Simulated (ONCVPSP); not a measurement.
# fermium, ONCV: configuration errors across variants

* Element: Fm
* Generator: ONCVPSP 4.0.1
* Type: optimised norm-conserving Vanderbilt (ONCV)
* Functional: LDA (Perdew-Zunger)
* Relativity: scalar-relativistic
* Frozen core: [Xe] 4f14 5d10
* Valence charge: 22
* Reference configuration: 5f12 6s2 6p6 7s1 7p1
* Partial waves: 6s+7s: rc 2.05 bohr, ncon 4, nbas 8, qcut 5.4 1/bohr, 2 projectors; 6p+7p: rc 2.65 bohr, ncon 3, nbas 6, qcut 6.5 1/bohr, 2 projectors; d scattering state at 0.36 Ha: rc 2.05 bohr, ncon 4, nbas 8, qcut 4 1/bohr, 2 projectors, debl 0.4 Ha; 5f: rc 1.10 bohr, ncon 4, nbas 8, qcut 18.4 1/bohr, 3 projectors, debl 2.7 Ha
* Local potential: polynomial inside 0.80 bohr (lpopt 4, dvloc0 0 Ha)
* Core correction: Teter function, fcfact 3, rcfact 1.5

In the d channel the program set the typed energies aside and used 0.050, 0.450 Ha.

All-electron excitation energies from the reference (eV): (1) 5f12 6s2 6p6 7s2 7p0 -3.542; (2) 5f12 6s2 6p6 7s1 7p0 3.470; (3) 5f12 6s2 6p6 7s0 7p0 16.368; (4) 5f12 6s2 6p6 6d1 7s0 7p0 6.885.

2 further variants failed, have other tests or another functional or relativity, and are left out.

A true bound ghost makes a file unfit for plane-wave use even where its test errors are small: the radial tests pick states by their node count and pass the ghost by.

Errors AE − PS in meV (a dash: test not solved or not reliable):

```csv
change,(1),(2),(3),(4),bound ghosts,GHOST(+) flags above zero
base,+2.7,-2.5,-11,-10,"s, p, d",none
s: qcut 6.2; p: qcut 7.4; d: qcut 4.6; f: qcut 21,+2.7,-2.5,-11,–,"s, p, d",f
s: rc 1.4,+2.6,-2.4,-12,-8.2,"s, p, d",none
f: debl 3.65,+2.7,-2.5,-11,-10,"s, p, d",none
"all radii but the core radius scaled by about 1.11 (s 2.28, p 2.94, d 2.28, f 1.22 bohr); local potential polynomial inside 0.88 bohr (lpopt 4, dvloc0 0 Ha)",+2.6,-2.5,-11,-14,"s, p",d
"core correction Teter function, fcfact 5.4, rcfact 1.5",+2.7,-2.5,-11,-11,"s, p, d",none
s: nbas 7,+2.7,-2.5,-11,-10,"s, p, d",none
s: qcut 4.4,+2.6,-2.5,-11,–,"s, p, d",none
s: rc 2.2,+2.7,-2.5,-11,-11,"s, p, d",none
```

Problem. Give the same row for: p: nproj 4.

Solution. +2.7, -2.4, -11, -10; bound ghosts: s, p, d; GHOST(+) flags above zero: none.

Timing: 10 timed runs behind this took 7.6 to 9.2 s of wall time each (median 8 s), on one thread (processor not recorded).
